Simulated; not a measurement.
Values are calculated unless marked as measured or tabulated.
I IX, configuration [Kr] 4d(3/2: 3, 5/2: 6). Code: a radial shooting solver on a logarithmic mesh with Libxc functionals. Model: Dirac Kohn-Sham, relativistic LDA (MacDonald-Vosko exchange, VWN5 correlation), spin-unpolarised, spherical densities, finite nucleus; Fermi nuclear charge, rms radius 4.75 fm.

Unscreened Slater integrals over Kohn-Sham orbitals (hartree). Large and small components are both included.

\begin{tabular}{lr}
integral & value \\ \hline
F0(4d5/2,4d5/2) & 1.0240 \\
F2(4d5/2,4d5/2) & 0.52273 \\
F4(4d5/2,4d5/2) & 0.34909 \\
F0(4d5/2,4d3/2) & 1.0293 \\
F2(4d5/2,4d3/2) & 0.52516 \\
G2(4d5/2,4d3/2) & 0.52460 \\
G4(4d5/2,4d3/2) & 0.35034 \\
F0(4d5/2,4p3/2) & 1.0768 \\
F2(4d5/2,4p3/2) & 0.55231 \\
G1(4d5/2,4p3/2) & 0.70306 \\
G3(4d5/2,4p3/2) & 0.43827 \\
F0(4d5/2,4p1/2) & 1.0927 \\
G3(4d5/2,4p1/2) & 0.43904 \\
F0(4d3/2,4d3/2) & 1.0347 \\
F2(4d3/2,4d3/2) & 0.52774 \\
F0(4d3/2,4p3/2) & 1.0831 \\
F2(4d3/2,4p3/2) & 0.55606 \\
G1(4d3/2,4p3/2) & 0.70762 \\
G3(4d3/2,4p3/2) & 0.44142 \\
F0(4d3/2,4p1/2) & 1.0993 \\
G1(4d3/2,4p1/2) & 0.71326 \\
F0(4p3/2,4p3/2) & 1.1399 \\
F2(4p3/2,4p3/2) & 0.59878 \\
F0(4p3/2,4p1/2) & 1.1589 \\
G2(4p3/2,4p1/2) & 0.60553 \\
F0(4p1/2,4p1/2) & 1.1792 \\
\end{tabular}

Time and hardware: the calculation behind this took 0.09 s on one thread (processor not recorded).
